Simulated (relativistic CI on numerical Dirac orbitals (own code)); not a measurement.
# What each ingredient does to the levels of Lr⁸⁰⁺

Base calculation: Dirac-Coulomb-Breit CI, separate exchange-only KLI orbitals for each configuration, a model potential for QED, unscaled Slater integrals.

Configurations in the expansion (outside the closed core [Ne]): 3s²3p⁶3d⁵, 3s²3p⁵3d⁶, 3s²3p⁴3d⁷, 3s3p⁶3d⁶, 3p⁶3d⁷, 3s3p⁵3d⁷, 3s²3p⁶3d⁴4s, 3s²3p⁶3d⁴4p, 3s²3p⁴3d⁶4s, 3s²3p⁵3d⁵4s, 3s²3p⁶3d⁴4f, 3s²3p⁶3d³4s², 3s²3p⁶3d⁴5s, 3p⁶3d⁶4s, 3p⁶3d⁵4s². Levels of other configurations are missing.

The lowest level and the first level of each name with at least 55 % of one term (blank where a level has no safe partner in the second run):

```tsv
Level	Base (eV)	Shift (eV)
3s²3p⁶3d⁵ ²D5/2	0.00	0.00
3s²3p⁶3d⁵ ²D3/2	390.26	+0.01
3s²3p⁶3d⁵ ⁴G9/2	665.44	+0.10
3s²3p⁶3d⁵ ²I13/2	666.92	+0.11
3s²3p⁶3d⁵ ⁴D1/2	677.20	+0.09
3s²3p⁶3d⁵ ²G7/2	688.78	+0.09
3s²3p⁶3d⁵ ⁴F5/2	694.73	+0.08
3s²3p⁶3d⁵ ²P3/2	742.88	+0.04
3s²3p⁵3d⁶ ⁴H°13/2	1145.40	-0.43
3s²3p⁵3d⁶ ⁴I°15/2	1155.82	-0.43
```

At this charge energies of transitions that change n are usually good to better than 1 %, and those within a shell (Δn = 0) to a few per cent.

Problem. One thing was changed in a second run, which moved the levels as shown. Which?
A. configuration mixing switched off
B. QED terms removed
C. Breit term removed
D. one mean potential for all configurations

Solution. D. One mean potential for all configurations. One potential for all configurations removes the relaxation of the orbitals, which moves whole configurations and changes the integrals a little.

LS names give the leading component of a level, which can be under half, so a name can repeat, a term be missing and a line seem to break the LS rules.

Timing: of two timed runs behind this, the shorter took 1.4 s of wall time and the longer 1.6 s, on one thread (processor not recorded).
